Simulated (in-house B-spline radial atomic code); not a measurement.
Orbital energies and mean radii along the 40-electron series, configuration [Kr] 4d4. The effective charge is n√(-2ε), a non-relativistic measure. Computed with a radial B-spline atomic code at the basis-set limit: non-relativistic Hartree-Fock, average of the configuration, point nuclei.

This level leaves out relativity, spin-orbit splitting included, which matters for heavy ions.

```tsv
ion	Z	energy of 4s (Eh)	mean radius of 4s (bohr)	energy of 4p (Eh)	mean radius of 4p (bohr)	energy of 2s (Eh)	mean radius of 2s (bohr)	energy of 2p (Eh)	mean radius of 2p (bohr)	effective charge of 4s
Rf64+	104	-177.03	0.28279	-170.99	0.27795	-997.85	0.060436	-972.78	0.05093	75.265
Db65+	105	-181.81	0.27947	-175.7	0.2746	-1020.18	0.059835	-994.85	0.050418	76.276
Sg66+	106	-186.66	0.27623	-180.47	0.27133	-1042.77	0.059247	-1017.16	0.049917	77.287
Bh67+	107	-191.57	0.27306	-185.3	0.26814	-1065.6	0.058669	-1039.72	0.049425	78.297
Hs68+	108	-196.55	0.26997	-190.19	0.26503	-1088.69	0.058103	-1062.53	0.048943	79.307
Mt69+	109	-201.59	0.26694	-195.15	0.26199	-1112.02	0.057548	-1085.59	0.04847	80.316
```

(1) How does the screening of 4s change?

Results:

(1) Z less the effective charge goes from 28.73 at Z = 104 to 28.68 at Z = 109.

Time and hardware: 6 timed runs behind this needed 0.04 to 0.07 s of wall time each (median 0.07 s), on one thread (processor not recorded).
